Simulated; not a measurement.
A set of 12 reactions (substitution), with CCSD(T)/CBS values in kJ/mol:

| reaction | ΔE |
| --- | --- |
| `C=CCCCCC` + H₂Te → `C=CC[TeH]` + `CCCC` | -12.6 |
| `O[CH2][GaH][OH]` + `O[SiH3]` → `OCO[SiH3]` + `[OH][GaH2]` | 30.6 |
| `BB(N)C[SiH3]` + `N[SiH3]` → `[SiH3]CN[SiH3]` + `BBN` | 101.7 |
| `COC(C)(OC)OC` + CH₃OH → `COC(OC)(OC)OC` + CH₄ | -27.0 |
| `COCCOC(C)=O` + H₂S → `COCS` + `COC(C)=O` | 10.2 |
| `CCCCCCBr` + HCl → `CCCCCl` + `CCBr` | 19.4 |
| `C=CCCCCC` + HCl → `CCCCCCl` + `C=C` | 23.0 |
| `C=C(C)SC` + H₂Se → `C=C(C)[SeH]` + CH₃SH | 6.1 |
| `COCCOC(C)=O` + `S[SiH2][SeH]` → `CS[SiH2][SeH]` + `COCCOC=O` | 34.0 |
| `CCC1CCCC1` + HBr → `BrC1CCCC1` + `CC` | 4.5 |
| `OC(O)=C[SiH3]` + CH₃OH → `COC=C(O)O` + SiH₄ | 86.4 |
| `O[CH2][GaH][OH]` + CH₃OH → `CO[CH2][GaH][OH]` + H₂O | -24.2 |

Calculated with an electronic-structure code (gas phase, PBE0-D4/def2-TZVP geometries, no zero-point term in ΔE). CCSD(T)/CBS adds triple-zeta CCSD(T) − MP2 to the extrapolated MP2 energy (def2 sets, frozen cores). This one scheme is used for every species. DFT in def2-TZVPP. B3LYP here is the variant with VWN-RPA as its local correlation; programs differ in this. def2 core potentials past Kr. For Br, Ga, Se, Te outer-core shells are correlated without core-valence functions, which leaves a few kJ/mol of doubt a bond. Scalar relativity is left out up to krypton. One conformer a species, not always the lowest.

(1) Give the mean, mean absolute and largest difference (level minus CCSD(T)/CBS, kJ/mol) for: PBE-D4, B3LYP-D4, ωB97X-V, B2PLYP, PBE, PBE0, HF/def2-TZVPP, MP2/def2-TZVPP, SCS-MP2/def2-TZVPP, CCSD/def2-TZVPP, CCSD(T)/def2-TZVPP, HF/def2-QZVPP, SCS-MP2/def2-QZVPP, HF/CBS(def2). (Estimate.)

The largest T1 diagnostic in the set is 0.015, for `[OH][GaH2]` (customary mark 0.02).

CCSD(T)/CBS is a level of theory with its own doubt, and the functionals carry their triple-zeta basis error, so these figures describe this set and don't rank the functionals.

Answers

(1) Computed: 
```csv
level,mean,mean absolute,largest
PBE-D4,-3.9,5.0,-10.7
B3LYP-D4,-4.4,5.1,-8.8
ωB97X-V,-2.1,5.0,-12.7
B2PLYP,-3.8,4.8,-8.1
PBE,-5.0,6.3,-13.1
PBE0,-2.7,4.1,-8.0
HF/def2-TZVPP,-5.0,10.0,-29.6
MP2/def2-TZVPP,0.1,2.4,5.3
SCS-MP2/def2-TZVPP,-1.8,2.3,-6.9
CCSD/def2-TZVPP,0.1,4.0,-8.3
CCSD(T)/def2-TZVPP,-0.3,3.1,-6.5
HF/def2-QZVPP,-4.9,9.9,-30.6
SCS-MP2/def2-QZVPP,-1.5,2.0,-4.0
HF/CBS(def2),-4.9,9.9,-30.7
```

Wall times of runs on species here (2 to 21 atoms): PBE-D4/def2-TZVPP single point (42 runs), 0.2 to 9.5 s each on 2 to 4 threads, plus one NVIDIA H100 GPU for 9 of the runs; wB97X-V/def2-TZVPP single point (42 runs), 0.45 to 10 s each on 2 to 4 threads, plus one NVIDIA H100 GPU for 9 of the runs; MP2/def2-QZVPP single point (27 runs), 3.5 to 32 s each on 2 to 4 threads, plus one NVIDIA H100 GPU for 10 of the runs; PBE0-D4/def2-TZVP vibrational analysis (29 runs), 0.8 s to 3.1 min each on 2 to 4 threads, plus one NVIDIA H100 GPU for one of the runs. They ran on various AMD EPYC, Arm Neoverse and Intel Xeon processors (where recorded). Some hosts and some GPUs were shared with other jobs. The program was a development build.
